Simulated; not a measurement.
Starting geometry of a relaxation: Ga(Me)3 (intended: SMILES [CH3][Ga]([CH3])[CH3]), positions of Ga1 and C10 exchanged.

```xyz
13

Ga     1.5851    -0.2742     1.2570
C     -1.4347    -1.4570    -0.1768
H     -1.1446    -2.1890    -0.9362
H     -2.3997    -1.0385    -0.4778
H     -1.5758    -2.0001     0.7619
C     -0.1611     1.7349    -1.0743
H      0.6216     1.7883    -1.8364
H     -0.0443     2.6126    -0.4317
H     -1.1268     1.8123    -1.5818
C     -0.0135     0.0047     0.0097
H      1.9881     0.6795     1.6094
H      2.3956    -0.8020     0.7456
H      1.3101    -0.8715     2.1314
```
Charge 0, spin multiplicity 1.

**Question.** Where does a relaxation with B3LYP (VWN5)/def2-TZVP, restricted take it?

**Answer.** After 31 energy evaluations the energy has fallen by 399.9 kcal/mol and it rearranges, SMILES C[CH](C)[GaH2]. Against the start: No longer counted as bonds: Ga1–H12 (1.09 → 2.49 Å). Newly counted as bonds: C2–C10 (2.05 → 1.53 Å), C6–C10 (2.05 → 1.53 Å), C10–H12 (2.65 → 1.10 Å). The end point (Cs): minimum.

Final geometry:
Distances (Å): Ga1–C10 2.005, Ga1–H11 1.580, Ga1–H13 1.580, C2–H3 1.096, C2–H4 1.094, C2–H5 1.092, C2–C10 1.534, C6–H7 1.092, C6–H8 1.094, C6–H9 1.096, C6–C10 1.534, C10–H12 1.100; angles (°): C10–Ga1–H11 120.6, C10–Ga1–H13 120.6, H11–Ga1–H13 118.8, H3–C2–H4 106.9, H3–C2–H5 107.6, H3–C2–C10 111.1, H4–C2–H5 107.3, H4–C2–C10 111.6, H5–C2–C10 112.1, H7–C6–H8 107.3, H7–C6–H9 107.6, H7–C6–C10 112.1, H8–C6–H9 106.9, H8–C6–C10 111.6, H9–C6–C10 111.1, Ga1–C10–C2 113.1, Ga1–C10–C6 113.1, Ga1–C10–H12 102.7, C2–C10–C6 111.9, C2–C10–H12 107.7, C6–C10–H12 107.7.

Another start of this set ends 21.5 kcal/mol lower at this level (the intended structure, SMILES [CH3][Ga]([CH3])[CH3]; C1). The multiplicity was held at 1; other spin states were not compared, and one may lie lower. Bonds are judged by distance (1.2 times the sum of covalent radii, 1.32 for bridging hydrogen, 1.5 where pieces are held stiffly; atoms across a flat four-ring of two O, N, S or halogen bridges, and doubly bridged s-block atoms, are not joined).
